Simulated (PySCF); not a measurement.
Isomers of C5H12N2. Level of theory: TDDFT CAM-B3LYP/def2-SVPD, vertical, gas phase, core orbitals frozen in the response (PySCF). Geometries: GFN2-xTB; one conformer of each isolated species. Triplets are in the Tamm–Dancoff approximation. 'Strongest' means the level of largest summed f among the lowest 8 singlets; it needn't be the same kind of state in each.

Question: Rank by computed energy of the strongest computed level, lowest first.
A. `C[C@H]1CCNN1C`
B. `CCNN=C(C)C`
C. `CNN(C)C1CC1`
D. `NN1CCCCC1`
E. `C1N(CC)NCC1`

Answer: B (6.17 eV), C (6.71 eV), D (7.07 eV), A (7.41 eV), E (7.82 eV).

| SMILES | strongest (eV) | gap (eV) | T1 (eV) | S1 (eV) | f (strongest) | S1 mainly |
| --- | --- | --- | --- | --- | --- | --- |
| CCNN=C(C)C | 6.17 | 8.42 | 3.95 | 5.57 | 0.29 | H→L (87%) |
| CNN(C)C1CC1 | 6.71 | 9.36 | 5.99 | 6.26 | 0.07 | H→L (55%) |
| NN1CCCCC1 | 7.07 | 9.20 | 5.95 | 6.22 | 0.07 | H→L (63%) |
| C[C@H]1CCNN1C | 7.41 | 8.99 | 6.02 | 6.14 | 0.03 | H→L (89%) |
| CCN1CCCN1 | 7.82 | 9.08 | 6.03 | 6.14 | 0.04 | H→L (88%) |

H and L stand for HOMO and LUMO.

Run times: 5 timed runs behind this (TDDFT CAM-B3LYP/def2-SVPD; inputs of 19 atoms) took 1.8 to 2.2 min of wall time each (median 2 min), on one thread (processor not recorded).
